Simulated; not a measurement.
C9H10O2Ru⁺, that is RuCp(CO)2Et with one electron fewer. Charge 1, multiplicity 2. Geometry PBE-D4/def2-SVP, that of the neutral singlet; atoms count from 1.

Cartesian coordinates in Å:
```
Ru 0.510 0.007 0.535
C 0.117 -0.853 -1.569
C -0.263 -1.834 -0.600
C 0.925 -2.215 0.132
C 2.019 -1.457 -0.380
C 1.519 -0.601 -1.434
H -0.558 -0.357 -2.276
H -1.268 -2.250 -0.462
H 0.975 -2.962 0.932
H 3.060 -1.516 -0.041
H 2.113 0.089 -2.044
C 1.692 1.237 1.246
O 2.473 1.985 1.687
C -0.396 -0.085 2.144
O -0.963 -0.175 3.161
C -0.769 1.649 -0.025
C -2.242 1.281 -0.150
H -0.358 2.002 -0.994
H -0.647 2.485 0.692
H -2.840 2.145 -0.523
H -2.416 0.441 -0.854
H -2.682 0.983 0.824
```

In the def2 sets Ru takes a core potential; there is no spin–orbit coupling. Single mean-field runs in def2-TZVP are fitted with def2-universal-jkfit.

Q: Estimate the Mulliken populations from the PBE0/def2-TZVP orbitals of the program.

A: 
| atom | charge (e) | spin (α − β) | d electrons |
| --- | --- | --- | --- |
| Ru1 | 0.50 | 0.35 | 6.56 |
| C2 | -0.08 | 0.08 | – |
| C3 | -0.14 | 0.00 | – |
| C4 | -0.09 | 0.13 | – |
| C5 | -0.10 | 0.12 | – |
| C6 | -0.13 | -0.01 | – |
| H7 | 0.19 | 0.00 | – |
| H8 | 0.20 | 0.00 | – |
| H9 | 0.20 | -0.01 | – |
| H10 | 0.20 | -0.01 | – |
| H11 | 0.20 | 0.00 | – |
| C12 | 0.00 | -0.03 | – |
| O13 | -0.05 | 0.07 | – |
| C14 | -0.01 | -0.03 | – |
| O15 | -0.05 | 0.08 | – |
| C16 | -0.31 | 0.21 | – |
| C17 | -0.38 | 0.00 | – |
| H18 | 0.17 | 0.00 | – |
| H19 | 0.18 | 0.02 | – |
| H20 | 0.19 | 0.03 | – |
| H21 | 0.14 | 0.01 | – |
| H22 | 0.16 | 0.00 | – |
Mulliken values depend strongly on the basis.

Q: Where does the spin sit?

A: Summed by element: Ru 0.35, C 0.47, H 0.04, O 0.15, of 1 unpaired in all. Largest on single atoms: Ru1 0.35, C16 0.21, C4 0.13.

Q: And the Mayer bond orders between heavy atoms (over 0.3)?

A: Ru1–C2 0.42 (2.31 Å); Ru1–C3 0.41 (2.30 Å); Ru1–C4 0.43 (2.30 Å); Ru1–C5 0.44 (2.29 Å); Ru1–C6 0.41 (2.29 Å); Ru1–C12 1.05 (1.85 Å); Ru1–C14 1.04 (1.85 Å); Ru1–C16 0.84 (2.16 Å); C2–C3 1.21 (1.43 Å); C2–C6 1.21 (1.43 Å); C3–C4 1.20 (1.45 Å); C4–C5 1.19 (1.43 Å); C5–C6 1.20 (1.45 Å); C12–O13 2.31 (1.17 Å); C14–O15 2.30 (1.17 Å); C16–C17 1.03 (1.52 Å).
